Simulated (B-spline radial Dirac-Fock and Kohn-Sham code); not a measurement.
X-ray scattering factor of Bk⁴⁴⁺

System: the Bk⁴⁴⁺ ion in the configuration [Kr] 4d10 4f7.

The run's input, task.json:

```json
{"items": [{
  "Z": 97,
  "q": 44,
  "cfg": [[1, 0, 2], [2, 0, 2], [2, 1, 6], [3, 0, 2], [3, 1, 6], [3, 2, 10], [4, 0, 2], [4, 1, 6], [4, 2, 10], [4, 3, 7]],
  "A": 247,
  "rrms": 5.8153,
  "do": ["scatter"],
  "s": [0.0, 0.07, 0.09, 0.11, 0.14, 0.18, 0.22, 0.27, 0.34, 0.43, 0.53, 0.66, 0.82, 1.02, 1.28, 1.59, 1.98, 2.47, 3.07, 3.83, 4.77, 5.94, 7.41],
  "pz": [0, 0.1, 0.2, 0.3, 0.4, 0.5, 0.6, 0.8, 1.0, 1.2, 1.4, 1.6, 1.8, 2.0, 2.5, 3.0, 4.0, 5.0, 7.0, 10.0, 15.0, 20.0, 30.0, 40.0, 60.0, 100.0],
  "hv_scatter": [1000, 2000, 5000, 8047.8, 17479.3, 30000, 500000, 1000000]
}]}
```

Launch: `python xray_run.py task.json out`

Level of theory: Dirac-Fock orbitals of the configuration average with a finite nucleus; a radial B-spline solver. f₀ is the Fourier transform of the spherical electron density, S the Waller-Hartree incoherent function, and s = sin θ/λ.

```
s (Å⁻¹)      f₀       S
      0  53.000   0.000
   0.07  52.894   0.078
   0.09  52.825   0.129
   0.11  52.739   0.192
   0.14  52.577   0.310
   0.18  52.304   0.510
   0.22  51.966   0.757
   0.27  51.453   1.128
   0.34  50.578   1.758
   0.43  49.205   2.733
   0.53  47.395   3.997
   0.66  44.687   5.844
   0.82  40.995   8.289
   1.02  36.183  11.386
   1.28  30.248  15.185
   1.59  24.390  19.211
   1.98  19.293  23.593
   2.47  15.630  28.264
   3.07  13.001  32.814
   3.83  10.302  36.967
   4.77   7.572  40.505
   5.94   5.627  43.585
   7.41   4.550  46.227
```

f₀ starts at the number of electrons, 53, and has fallen to half at s ≈ 1.48 Å⁻¹. The sum of ⟨r²⟩ over the electrons is 2.942 bohr².

Values without a named source are computed, but for edge energies of neutral atoms, which are taken from tables.
